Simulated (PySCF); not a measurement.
Ti(C5H4Me)(SMe)3, C₉H₁₆S₃Ti (singlet state).
Structure used (PBE0-D3(BJ)/def2-SVP), in Å, numbered top down from 1:
```xyz
29
C9H16S3Ti angstrom
Ti     0.1867    0.0463   -0.2180
C      0.5155    0.7582    1.9852
C      1.0553    2.1202    2.2687
C     -0.8555    0.4230    1.8083
C     -0.9481   -0.9644    1.5419
C      0.3640   -1.4969    1.5466
C      1.2611   -0.4399    1.8268
H      2.0976    2.2100    1.9348
H      1.0181    2.3320    3.3498
H      0.4656    2.8885    1.7490
H     -1.6846    1.1278    1.8533
H     -1.8647   -1.5139    1.3301
H      0.6394   -2.5312    1.3494
H      2.3460   -0.5198    1.8765
S      2.2995    0.6526   -0.7974
C      2.1764    0.7847   -2.6120
H      1.7722   -0.1451   -3.0359
H      3.1871    0.9648   -3.0049
H      1.5164    1.6196   -2.8869
S     -0.8758    1.8215   -1.1755
C     -2.6432    1.3886   -1.2101
H     -2.7806    0.4138   -1.7003
H     -3.1758    2.1672   -1.7740
H     -3.0613    1.3453   -0.1935
S     -0.5711   -1.5153   -1.7078
C     -0.6267   -3.2242   -1.1009
H      0.3869   -3.6047   -0.9137
H     -1.0957   -3.8446   -1.8773
H     -1.2241   -3.3064   -0.1817
```

Theory: PySCF, TDDFT PBE0/def2-SVPD, vertical, gas phase, core orbitals frozen in the response.

```tsv
state	E (eV)	λ (nm)	ν̃ (cm⁻¹)	f	|μ| (D)	main configurations (H = HOMO, L = LUMO)
S1	3.05	407.1	24560	0.0022	0.43	H-1→L (46%), H→L (43%)
S2	3.20	387.6	25800	0.0033	0.52	H-1→L (37%), H→L (34%), H-1→L+1 (12%)
S3	3.35	370.4	27000	0.0060	0.69	H→L+1 (43%), H→L+2 (11%), H-1→L+1 (11%)
S4	3.43	361.3	27680	0.0018	0.38	H-2→L (65%), H→L+2 (8%), H-1→L+1 (8%)
S5	3.51	353.1	28320	0.0067	0.71	H-1→L+2 (40%), H→L+2 (37%), H-1→L+1 (11%)
S6	3.58	346.2	28880	0.028	1.44	H-1→L+1 (26%), H-1→L+2 (19%), H→L+1 (17%)
S7	3.62	342.5	29190	0.016	1.06	H-2→L+1 (43%), H-5→L (14%), H-1→L+1 (12%)
S8	3.72	333.3	30000	0.0090	0.80	H-3→L (54%), H-2→L+1 (10%)
S9	3.76	330.0	30300	0.0081	0.75	H-5→L (32%), H-2→L+2 (31%), H-2→L+1 (11%)
S10	3.87	320.4	31210	0.021	1.19	H-4→L (23%), H-2→L (19%), H-5→L (16%)
S11	3.95	314.0	31840	0.014	0.96	H-4→L (27%), H-3→L+1 (24%), H-5→L+2 (14%)
S12	4.02	308.1	32460	0.0060	0.63	H-5→L+1 (34%), H-3→L+1 (13%), H-4→L+1 (9%)
S13	4.04	306.9	32580	0.018	1.09	H-5→L+1 (22%), H-3→L+1 (17%), H-4→L+2 (11%)
S14	4.11	301.6	33160	0.021	1.16	H-3→L+1 (26%), H-3→L (17%), H-2→L+1 (11%)
S15	4.15	298.9	33450	0.022	1.18	H-6→L (48%), H-4→L+1 (15%), H-3→L+2 (8%)
```

Triplets (Tamm–Dancoff): T1 2.66 eV, H-1→L (44%), H→L (21%), H→L+1 (15%); T2 2.75 eV, H→L (40%), H-1→L+1 (33%), H→L+1 (15%); T3 2.92 eV, H→L (27%), H-1→L (24%), H-1→L+1 (20%); T4 2.94 eV, H-2→L (28%), H→L+1 (26%), H-1→L (20%).

The lowest singlet lies at 3.05 eV (407 nm, visible) and is very weak; its leading configuration is HOMO-1→LUMO (46%). The most intense listed level is S6 at 3.58 eV (346 nm, f = 0.028), 0.54 eV above S1. For S1 the Löwdin share of titanium is 7% in HOMO-1 and 62% in LUMO (ligand-to-metal charge transfer by this measure). Orbital energies (eV): HOMO-3 -7.39, HOMO-2 -7.03, HOMO-1 -6.60, HOMO -6.58, LUMO -2.11, LUMO+1 -1.87, LUMO+2 -1.72. The listed states span 1.10 eV. Of the 15 states listed, 7 reach f = 0.01 and none stays under 0.0005. 2 computed singlets (S1 to S2) lie in the visible range (380 to 750 nm), the largest f among them at 388 nm, f = 0.0033; light of that wavelength is violet, and its complementary colour is yellow-green; a Tamm–Dancoff triplet lies at 465 nm, without intensity as long as spin–orbit coupling is left out. The window holds the lowest 15 singlets.

Time and hardware: the TDDFT PBE0/def2-SVPD run behind this (29 atoms in its input) needed 2 min on 2 threads of AMD EPYC 9R45, with a peak memory of 3.5 GiB. The host was shared with other jobs, which can slow a run.
